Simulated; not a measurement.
Start from `C[CH2][AlH][I]` and change one atom or group to get `C[CH2][AlH][CH2]C`.

PBE0-D4/def2-TZVP geometries, multiplicity 1. Each molecule was computed in one conformer, which needn't be the lowest.

Elements past krypton have def2 core potentials.

```json
{"property": "HOMO energy (PBE0/def2-TZVPP) / eV", "`C[CH2][AlH][I]`": "-7.43"}
{"property": "HOMO energy (PBE/def2-TZVPP) / eV", "`C[CH2][AlH][I]`": "-6.30"}
{"property": "HOMO–LUMO gap (ωB97M-V/def2-TZVPP) / eV", "`C[CH2][AlH][I]`": "9.75"}
{"property": "HOMO–LUMO gap (PBE0/def2-TZVPP) / eV", "`C[CH2][AlH][I]`": "6.02"}
{"property": "size of the dipole moment (PBE/def2-TZVPP) / D", "`C[CH2][AlH][I]`": "1.75"}
{"property": "LUMO energy (B3LYP/def2-TZVPP) / eV", "`C[CH2][AlH][I]`": "-1.59"}
```

What does the change do to each property? (Estimate.)

The program gave:
| property | `C[CH2][AlH][CH2]C` | shift |
| --- | --- | --- |
| HOMO energy (PBE0/def2-TZVPP) / eV | -7.08 | 0.35 |
| HOMO energy (PBE/def2-TZVPP) / eV | -5.86 | 0.44 |
| HOMO–LUMO gap (ωB97M-V/def2-TZVPP) / eV | 9.99 | 0.24 |
| HOMO–LUMO gap (PBE0/def2-TZVPP) / eV | 6.26 | 0.24 |
| size of the dipole moment (PBE/def2-TZVPP) / D | 0.68 | -1.07 |
| LUMO energy (B3LYP/def2-TZVPP) / eV | -1.05 | 0.54 |

With PBE0 the HOMO rises by 0.35 eV and the LUMO rises by 0.59 eV, so the gap widens by about 0.24 eV. PBE moves the HOMO by 0.44 eV and ωB97M-V by 0.25 eV. Dipoles are sizes alone; their direction can turn.

B3LYP here is the variant with VWN-RPA as its local correlation; programs differ in this.

Spin–orbit coupling is left out; it splits and shifts lone-pair levels of the heavy atoms by tenths of an eV.

Positive LUMOs are unbound, so they and the gaps depend on the basis.

Wall times of runs on species here (10 to 16 atoms): PBE0-D4/def2-TZVPP single point (2 runs), 3.2 to 4.6 s each; B97M-V/def2-TZVPP single point, 14 s; wB97M-V/def2-TZVPP single point (2 runs), 13 to 17 s each; PBE0-D4/def2-TZVP relaxation (2 runs), 20 to 24 s each; PBE0-D4/def2-TZVP vibrational analysis, 5 min. They ran on 4 threads of Arm Neoverse V1. The hosts were shared, and the program was a development build.
